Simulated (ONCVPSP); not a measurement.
**Pseudopotentials across the periodic table**

Generated with ld1.x 7.5 (TM, RRKJ, ultrasoft, PAW), atompaw 4.2 or ONCVPSP 4.0.1. The cutoff is in Ry: for ld1.x and atompaw files where the sum of valence levels is converged to 10 mRy in a Bessel basis, for ONCV files where the hardest occupied wave has 1 mHa per electron of residual kinetic energy. The error is the largest all-electron minus pseudo excitation energy over each file’s own test configurations (ionisations up to +4, promotions, holes and added fractions of an electron), all of which were solved. The labels leave out finer settings (local radius, basis sizes, second energies), which also bear on the numbers. Spin-polarised tests are not counted. The rows are a selection from randomly drawn settings: files with unsolved tests, undetermined cutoffs or missed reference levels are left out.

A true bound ghost makes a file unfit for plane-wave use even where its test errors are small: the radial tests pick states by their node count and pass the ghost by.

| element | potential | cutoff (Ry) | largest error (meV) | bound ghosts |
| --- | --- | --- | --- | --- |
| Mn | ONCV, LDA (Perdew-Wang 92), scalar-relativistic, rc 1.70/1.75/1.70 (spd), local smoothed, core correction yes, reference 3s2 3p6 3d5 4s1.75 4p0.25, qcut 8.7/10/11.1, projectors 2/2/2 | 80 | +33 | none |
| Cu | ONCV, LDA (Perdew-Wang 92), fully relativistic, rc 1.05/0.75/1.05 (spd), local smoothed, core correction yes, reference 3s2 3p6 3d9 4s2, qcut 9.9/12.7/13.4, projectors 3/1/2 | 157 | +11 | none |
| Zr | ONCV, PBE, fully relativistic, rc 3.10/1.78/4.08 (spd), local smoothed, core correction yes, reference 4s2 4p6 4d2 5s1.5, qcut 6.1/6.7/4.9, projectors 2/2/2 | 34 | +138 | none |
| Nb | ONCV, PBE, scalar-relativistic, rc 2.90/2.55/2.25 (spd), local smoothed, core correction yes, reference 4d4 5s0.5, qcut 2/3.5/8.3, projectors 2/2/2 | 33 | -132 | s, p |
| Sn | ONCV, PBE, scalar-relativistic, rc 1.85/1.85 (sp), local p, core correction yes, reference 5s2 5p1, qcut 2.8/4.4, projectors 2/0 | 25 | -200 | none |

(1) Fill in the row for Pu: ONCV, LDA (Perdew-Wang 92), non-relativistic, rc 2.95/1.85/2.50/1.25 (spdf), local smoothed, core correction yes, reference 5f6 6s2 6p6, qcut 3.6/3.8/4.6/9.8, projectors 2/2/3/2.

(2) Fill in the row for Mg: ONCV, PBE, scalar-relativistic, rc 1.35/0.75 (sp), local smoothed, core correction no, reference 2s2 2p6 3s2, qcut 10.7/15, projectors 2/1.

## Answers

(1) cutoff 99 Ry, largest error +9.6 meV, bound ghosts: s, p.

(2) cutoff 207 Ry, largest error -4.5 meV, bound ghosts: none.

Cost: 7 timed runs behind this needed 1.9 to 8.4 s of wall time each (median 4.8 s), on one thread (processor not recorded).
